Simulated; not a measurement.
Program: an electronic-structure code. Geometries: PBE0-D4/def2-TZVP. ΔE: electronic, gas phase. CBS: MP2 limit from def2 TZ/QZ plus the TZ coupled-cluster correction, frozen cores. This one scheme is used for every species. Functionals use def2-TZVPP. B3LYP here is the variant with VWN-RPA as its local correlation; programs differ in this. One conformer a species, not always the lowest.

Consider the ligand exchange at a B–N bond: `BN(B)C` + `C=C=CN` → `BNC=C=C` + `BNC`.

Problem. Is it downhill or uphill in electronic energy at CCSD(T)/CBS, and by how much? (Estimate.)

Solution. The calculation gave: Downhill: ΔE = -13.6 kcal/mol.

Problem. What do these levels give: revPBE-D4, BLYP-D4, PBE0-D4, B3LYP-D4, ωB97X-V, PBE-QIDH, r2SCAN, r2SCAN0, HF/def2-TZVPP, MP2/def2-TZVPP, SCS-MP2/def2-TZVPP, CCSD/CBS(def2)? (Estimate.)

Solution. The calculation gave: revPBE-D4 -14.9, BLYP-D4 -15.3, PBE0-D4 -14.7, B3LYP-D4 -14.7, ωB97X-V -13.5, PBE-QIDH -13.8, r2SCAN -14.9, r2SCAN0 -14.3, HF/def2-TZVPP -12.0, MP2/def2-TZVPP -13.4, SCS-MP2/def2-TZVPP -13.2, CCSD/CBS(def2) -13.3 kcal/mol.

Largest T1 diagnostic among the species: 0.014.

At CCSD(T), def2-SVP lies −3.0 kcal/mol from the extrapolated value and def2-TZVPP −0.2 kcal/mol. In def2-TZVPP, CCSD(T) changes the Hartree–Fock value by −1.8 kcal/mol (the triples alone add −0.3 kcal/mol) and MP2 changes it by −1.4 kcal/mol. Leaving LDA and LC-ωPBE aside and taking each functional with its dispersion term where it has one, the values, not all of them listed here, spread over 2.2 kcal/mol, from PBE-D4 to ωB97X-V. LDA lies −1.1 kcal/mol from PBE without D4.

Wall-clock times of runs on species here (9 to 11 atoms): revPBE-D4/def2-TZVPP single point (4 runs), 0.75 to 3 s each; LC-wPBE/def2-TZVPP single point (4 runs), 0.85 to 3.4 s each; wB97X-V/def2-TZVPP single point (4 runs), 2.5 to 10 s each; PBE0-D4/def2-TZVP vibrational analysis (4 runs), 28 s to 3.3 min each. They ran on 2 to 4 threads of various AMD EPYC and Arm Neoverse processors. The hosts were shared with other jobs. The program was a development build.
